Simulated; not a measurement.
All-electron atom: Rn23+ in [Kr] 4d10 4f14 5s2 5p1.

Method: scalar-relativistic Kohn-Sham, BLYP, spin-polarised, spherical densities, finite nucleus; open shells are filled with parallel spins first (spin-orbit coupling, left out, can overturn this in heavy ions); Fermi nuclear charge, rms radius 5.6915 fm; computed with a radial shooting solver on a logarithmic mesh with Libxc functionals.

Energy parts (eV):
part                       energy
total                  -635083.73
kinetic                 728479.19
electron-nucleus      -1556483.75
Hartree                 203779.50
exchange-correlation    -10858.68

Orbitals (lengths in bohr, moments of r in powers of bohr; <r^-3> diverges for s and p1/2):
| orbital | occ. | eigenvalue (eV) | <r^-3> | <r^4> |
|---|---|---|---|---|
| 1s up | 1 | -99149.74 | - | 2.784e-07 |
| 1s down | 1 | -99149.46 | - | 2.784e-07 |
| 2s up | 1 | -18530.62 | - | 0.00003930 |
| 2s down | 1 | -18530.48 | - | 0.00003930 |
| 2p up | 3 | -15809.83 | 35880 | 0.00003369 |
| 2p down | 3 | -15809.61 | 35880 | 0.00003369 |
| 3s up | 1 | -4968.599 | - | 0.001394 |
| 3s down | 1 | -4968.431 | - | 0.001394 |
| 3p up | 3 | -4198.442 | 8495 | 0.001590 |
| 3p down | 3 | -4198.254 | 8495 | 0.001590 |
| 3d up | 5 | -3460.343 | 999.4 | 0.001218 |
| 3d down | 5 | -3460.158 | 999.4 | 0.001218 |
| 4s up | 1 | -1601.076 | - | 0.02878 |
| 4s down | 1 | -1600.743 | - | 0.02875 |
| 4p up | 3 | -1347.004 | 2181 | 0.03844 |
| 4p down | 3 | -1346.635 | 2181 | 0.03837 |
| 4d up | 5 | -1067.892 | 232.2 | 0.04817 |
| 4d down | 5 | -1067.453 | 232.4 | 0.04800 |
| 4f up | 7 | -763.7451 | 50.87 | 0.05654 |
| 4f down | 7 | -763.2335 | 50.96 | 0.05610 |
| 5s up | 1 | -706.3085 | - | 0.4211 |
| 5s down | 1 | -703.8451 | - | 0.4200 |
| 5p up | 1 | -618.5800 | 623.0 | 0.5853 |
| 5p down | 0 | -615.9208 | 624.9 | 0.5858 |

The highest occupied level is 5p up at -618.58 eV. For comparison, the ionisation energy in NIST's Atomic Spectra Database is 680 eV (theoretical). In exact Kohn-Sham theory the highest level is minus the ionisation energy, but local and semilocal functionals leave it too shallow, through self-interaction and a potential that decays too fast; potentials with the right tail come closer. The spin density at the nucleus is -23.95 e/bohr^3 (1s -6.48, 2s 1.89, 3s 2.53, 4s -0.02, 5s -21.87). Summed over all electrons, <r^2> = 7.859 bohr^2, which gives a Langevin (diamagnetic) susceptibility term of -6.22 x 10^-6 cm^3/mol. Spin moment in Bohr magnetons: 1. The electron density at the nucleus is 4.097e+06 e/bohr^3 (large components only). The density falls to 0.001 e/bohr^3 at r = 1.57 bohr.

Cost: the run behind this took 0.24 s on one thread (processor not recorded).
